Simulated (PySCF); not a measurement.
Cl₄Ti (SMILES [Cl][Ti]([Cl])([Cl])[Cl]), singlet, at a GFN2-xTB geometry (such geometries of metal compounds can be far from the true shape); R2SCAN/6-31G (PySCF).

Starting point, a job that works:

PySCF was given this input:
```python
from pyscf import gto, scf, dft

mol = gto.Mole()
mol.atom = '''
    Ti   -0.000000   -0.000000   -0.000000
    Cl    1.685986   -0.532548   -1.153627
    Cl    0.612700    0.476490    1.963305
    Cl   -0.945935    1.675824   -0.868235
    Cl   -1.352752   -1.619767    0.058556
'''
mol.basis = '6-31g'
mol.charge = 0
mol.spin = 0
mol.verbose = 4
mol.build()

mf = dft.RKS(mol)
mf.xc = 'r2scan'
mf.kernel()
```

It converges to -2690.21368 Eh.

Edit:
```diff
 mf = dft.RKS(mol)
-mf.xc = 'r2scan'
+mf0 = mf
+mf = mf0.density_fit(auxbasis='def2-universal-jkfit')
+mf0.xc = 'r2scan'
 mf.kernel()
```

### Question
What happens when this is run?

### Answer
xc was set on the first object after density_fit() had made a second one. The run ends without an error, but with the wrong result: -2682.41671 Eh against -2690.21368 Eh for the correct input (7.80 Eh). Signs: functional in use LDA,VWN in place of r2scan.

Edit:
```diff
 mol.atom = '''
-    Ti   -0.000000   -0.000000   -0.000000
-    Cl    1.685986   -0.532548   -1.153627
-    Cl    0.612700    0.476490    1.963305
-    Cl   -0.945935    1.675824   -0.868235
-    Cl   -1.352752   -1.619767    0.058556
+Ti   -0.00000000   -0.00000000   -0.00000000
+Cl    1.68598647   -0.53254751   -1.15362652
+Cl    0.61270013    0.47649048    1.96330506
+Cl   -0.94593491    1.67582411   -0.86823504
+Cl   -1.35275169   -1.61976707
 '''
```

### Question
What happens when this is run?

### Answer
The z coordinate of atom 5 was lost. The program stops before any SCF cycle: `ValueError: Coordinates error in Cl   -1.35275169   -1.61976707`.

Edit:
```diff
 mol.charge = 0
-mol.spin = 0
+mol.spin = 1
 mol.build()
```

### Question
What does the program do after this edit?

### Answer
spin was given the multiplicity 2S+1, but PySCF reads 2S. The program stops before any SCF cycle: `RuntimeError: Electron number 90 and spin 1 are not consistent`.

Edit:
```diff
 mf.xc = 'r2scan'
-mf.kernel()
+mf.kernel
+print('E =', mf.e_tot)
```

### Question
What does the program do after this edit?

### Answer
mf.kernel was named but not called. No SCF is run; the script ends without an error and prints an energy of 0.
